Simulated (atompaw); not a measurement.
# Logarithmic derivatives: Am, PAW (atompaw)

* Element: americium (Am)
* Generator: atompaw 4.2.0.5
* Type: PAW
* Functional: PBE
* Relativity: non-relativistic
* Frozen core: [Xe] 4f14 5d10 5f7
* Valence charge: 10
* Reference configuration: 6s2 6p6 6d0 7s1 7p0 (charge +1)
* Partial waves: 6s (bound); 7s (bound); 6p (bound); 7p (bound, empty); 6d (bound, empty); 6d channel at 3.95 Ry
* Local potential: bessel scheme, radius 2.30 bohr
* Core correction: smooth core density matched at 1.50 bohr
* Augmentation charge: gaussian compensation charge, radius 2.80 bohr; PAW radius 3.00 bohr; waves and projectors: bloechl

The phase is arctan(r·u′/u) with u = r·R(r), unwrapped; energies in Ry, scanned from -5 to 5 Ry. A pole is an energy at which the radial function vanishes at the test radius. The pseudo phase is shifted by a multiple of π to meet the all-electron one at the reference energy, and phase errors are pseudo minus all-electron; the curves can meet again beyond the range given. Levels narrower than the energy grid can be missing from the lists of poles.

| channel | radius (bohr) | reference energy (Ry) | poles, all-electron | poles, pseudo | unbroken range about the reference energy with phases within 0.05 rad | phase error 1 Ry above the reference energy (rad) |
| --- | --- | --- | --- | --- | --- | --- |
| s | 3.01 | -0.56 | -2.92, 2.96 | -2.92, 2.66 | below 3.4 | -0.012 |
| p | 3.01 | -0.38 | -1.72, 4.04 | -1.72, 3.84 | the whole range | -0.003 |
| d | 3.01 | -0.58 | 0.33 | 0.32 | the whole range | -0.001 |

Phases in the s channel:

```csv
E (Ry),all-electron,pseudo
-5.00,1.387,1.387
-4.76,1.378,1.378
-4.52,1.368,1.368
-4.28,1.355,1.354
-4.04,1.336,1.336
-3.80,1.308,1.308
-3.56,1.255,1.254
-3.32,1.072,1.071
-3.08,-1.176,-1.176
-2.84,-1.628,-1.628
-2.60,-1.709,-1.710
-2.36,-1.752,-1.752
-2.12,-1.784,-1.784
-1.88,-1.814,-1.814
-1.64,-1.846,-1.846
-1.40,-1.884,-1.884
-1.16,-1.931,-1.932
-0.92,-1.996,-1.996
-0.68,-2.088,-2.088
-0.44,-2.235,-2.235
-0.20,-2.491,-2.492
0.04,-2.946,-2.951
0.28,-3.546,-3.557
0.52,-3.991,-4.003
0.76,-4.240,-4.252
1.00,-4.384,-4.395
1.24,-4.474,-4.486
1.48,-4.537,-4.549
1.72,-4.582,-4.596
1.96,-4.618,-4.632
2.20,-4.646,-4.663
2.44,-4.670,-4.690
2.68,-4.691,-4.715
2.92,-4.710,-4.738
3.16,-4.727,-4.763
3.40,-4.743,-4.790
3.64,-4.758,-4.823
3.88,-4.774,-4.867
4.12,-4.790,-4.935
4.36,-4.807,-5.069
4.60,-4.826,-5.478
4.84,-4.847,-6.858
```

The atompaw run behind this needed 2.5 s of wall time on one thread (processor not recorded).
